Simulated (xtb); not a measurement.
xtb input (GFN1-xTB):

```bash
xtb mol.xyz --gfn 1 --sp --chrg 1 --uhf 1
```
mol.xyz:
```
2

Na    -0.00000000    -0.00000000    -1.12369133
F      0.00000000     0.00000000     1.37340051
```

End of the output:

```
         :::::::::::::::::::::::::::::::::::::::::::::::::::::
         ::                     SUMMARY                     ::
         :::::::::::::::::::::::::::::::::::::::::::::::::::::
         :: total energy              -4.881762571014 Eh    ::
         :: gradient norm              0.002363930678 Eh/a0 ::
         :: HOMO-LUMO gap             10.602644281400 eV    ::
         ::.................................................::
         :: SCC energy                -4.881686135491 Eh    ::
         :: -> electrostatic           0.119461661179 Eh    ::
         :: repulsion energy           0.000018864995 Eh    ::
         :: dispersion energy         -0.000095300518 Eh    ::
         :: halogen bond corr.         0.000000000000 Eh    ::
         :: add. restraining           0.000000000000 Eh    ::
         :: total charge               1.000000000000 e     ::
         :::::::::::::::::::::::::::::::::::::::::::::::::::::

           -------------------------------------------------
          |                Property Printout                |
           -------------------------------------------------

    * Orbital Energies and Occupations

         #    Occupation            Energy/Eh            Energy/eV
      -------------------------------------------------------------
         1        2.0000           -1.1120385             -30.2601
         2        1.7130           -0.8264086             -22.4877
         3        1.6435           -0.8261054             -22.4795
         4        1.6435           -0.8261054             -22.4795 (HOMO)
         5                         -0.4364654             -11.8768 (LUMO)
         6                         -0.3468020              -9.4370
         7                         -0.3468020              -9.4370
         8                         -0.2895927              -7.8802
      -------------------------------------------------------------
                  HL-Gap            0.3896400 Eh           10.6026 eV
             Fermi-level           -0.7284148 Eh          -19.8212 eV

  Mulliken/CM5 charges         n(s)   n(p)   n(d)
     1Na    0.95675  0.99574   0.014  0.029  0.000
     2F     0.04325  0.00426   1.969  4.988  0.000

Wiberg/Mayer (AO) data.
largest (>0.10) Wiberg bond orders for each atom

 ---------------------------------------------------------------------------
     #   Z sym  total        # sym  WBO       # sym  WBO       # sym  WBO
 ---------------------------------------------------------------------------
     1  11 Na   0.082
     2   9 F    0.082
 ---------------------------------------------------------------------------

 dipole moment from electron density (au)
     X       Y       Z
  -0.0000  -0.0000  -2.0750  total (Debye):    5.274

           -------------------------------------------------
          | TOTAL ENERGY               -4.881762571014 Eh   |
          | GRADIENT NORM               0.002363930678 Eh/α |
          | HOMO-LUMO GAP              10.602644281400 eV   |
           -------------------------------------------------

------------------------------------------------------------------------
Note: The following floating-point exceptions are signalling: IEEE_DENORMAL
normal termination of xtb
------------------------------------------------------------------------
 total:
 SCF:
```
